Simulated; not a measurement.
Reactions of `C#C[SiH](OC)OC`.

Program: an electronic-structure code. Geometries: PBE0-D4/def2-TZVP. ΔE: electronic, gas phase. CCSD(T)/CBS is the MP2 limit (def2-TZVPP, def2-QZVPP) plus CCSD(T) − MP2 in def2-TZVPP, frozen cores. This one scheme is used for every species. Double bonds are as drawn, so ΔE can hold a change between cis and trans. DFT in def2-TZVPP. For Ge outer-core shells are correlated without core-valence functions, which leaves a few kJ/mol of doubt a bond. Scalar relativity is left out up to krypton. Each species was taken in one conformer, which may not be the lowest.

| reaction | PBE-D4 (kJ/mol) | ωB97X-V (kJ/mol) | CCSD(T)/CBS(def2) (kJ/mol) |
| --- | --- | --- | --- |
| `C#C[SiH](OC)OC` + H–F → `C#C[SiH](F)OC` + CH₃OH | -42 | -44 | -40 |
| `C#C[SiH](OC)OC` + HCl → `C#C[SiH](Cl)OC` + CH₃OH | -4 | 4 | 4 |
| `C#C[SiH](OC)OC` + `C=C[CH2][GeH2][F]` → `C=CC[SiH](OC)OC` + `C#[C][GeH2][F]` | 17 | 15 | 20 |
| `C#C[SiH](OC)OC` + `F/C=C/Cl` → `CO[SiH](Cl)OC` + `C#C/C=C/F` | -134 | -130 | -129 |
| `C#C[SiH](OC)OC` → `C=C[Si](O)(O)C=C` | -171 | -158 | -166 |

Largest T1 diagnostic: 0.013, for `C#C/C=C/F`.

Wall times of runs on species here (2 to 12 atoms): CCSD(T)/def2-QZVPP single point (3 runs), 0.75 to 87 s each on 2 threads; PBE0-D4/def2-TZVP vibrational analysis (9 runs), 1.2 s to 3.7 min each on 2 to 4 threads. They ran on Arm Neoverse V1 or Arm Neoverse V2 (where recorded). Some hosts were shared, so the times are rough. The program was a development build.
